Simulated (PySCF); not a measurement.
**How methods differ on the excitation energy of Po**

Po [Xe] 4f14 5d10 6s2 6p4 (3P) → Po [Xe] 4f14 5d10 6s1 6p5 (3P), as a difference of total energies. Computed with PySCF 2.14 in x2c-TZVPPall (11s7p6d3f, 83 functions), with scalar relativity by spin-free X2C-1e. Correlated levels: valence and next inner shell: [Kr] 4d10 4f14 frozen. The calculations carry no spin-orbit coupling.

```json
{"method": "UHF", "excitation energy (eV)": "11.920"}
{"method": "MP2 (valence and next inner shell)", "excitation energy (eV)": "11.259"}
{"method": "SCS-MP2 (valence and next inner shell)", "excitation energy (eV)": "11.117"}
{"method": "CCSD (valence and next inner shell)", "excitation energy (eV)": "10.656"}
{"method": "CCSD(T) (valence and next inner shell)", "excitation energy (eV)": "9.887"}
```

Q: How much does correlation contribute at CCSD(T) (valence and next inner shell)?

A: 9.887 − (11.920) = -2.033 eV, measured against UHF.

Spin-orbit coupling is strong in these open shells (close to jj coupling). The scalar numbers leave it out and a first-order estimate fails, so it can dominate the gap to the real levels.

The upper state lies above the first ionisation limit, where it may autoionise and the basis confines it.

The coupled-cluster amplitudes are large for the upper state (T1 above 0.03 or a double amplitude above 0.15), so a single reference is strained.
